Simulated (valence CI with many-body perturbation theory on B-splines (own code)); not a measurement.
## No LXXXI: calculated level list

Calculated by relativistic CI+MBPT: four valence electrons over a frozen Dirac-Fock core [Ar], a basis of 7 s, 7 p, 8 d, 6 f, 4 g, 1 h functions for each j, with the one-electron correlation potential Σ1, the two-electron term Σ2, the three-electron term Σ3, Breit, model QED; selected CI, second order for the rest, scaled by the run's own slope (own B-spline code, finite nucleus).

The last digits are not significant, and no measured levels were compared; by estimate large intervals hold to a few tenths of a per cent, small ones and those within an open d or f shell to about a per cent. Only levels of the ground parity were solved; by the run's estimate the other parity begins above the list, which can be wrong where configurations are misplaced.

Levels 1 to 5 of 5, with energies above the lowest level, (3d3/2^4) J=0. "Leading %" is the weight of the configuration and term that name the level; weights of strongly mixed levels are sums over their largest components and can fall short, so below about 35 % the name and the second component can differ from the true leading terms, or belong to a minority configuration. In the jj column 3d3/2^4 stands for four electrons in 3d with j = 3/2.

```
No.  Configuration  Term  J  E (cm⁻¹)  Leading %  Second component             Leading jj
  1            3d4    3P  0         0         62       21 % 3d4 5D        3d3/2^4 (100 %)
  2            3d4    5D  1   2537200         51       49 % 3d4 3P  3d3/2^3 3d5/2 (100 %)
  3            3d4    1G  4   2657400         28       27 % 3d4 3F  3d3/2^3 3d5/2 (100 %)
  4            3d4    1D  2   2729900         22       21 % 3d4 3D  3d3/2^3 3d5/2 (100 %)
  5            3d4    3F  3   2763500         33       20 % 3d4 3G  3d3/2^3 3d5/2 (100 %)
```

The ionisation energy to 3d3 2D_3/2 of the next ion comes out as 11202 eV (NIST: 11200 ± 150 eV (theoretical)). All 5 levels together are meant to be complete up to 2874100 cm⁻¹.

Time and hardware: the calculation behind this took 19 s (wall time) on one thread of Arm Neoverse V1. The host was shared, so the time is rough.
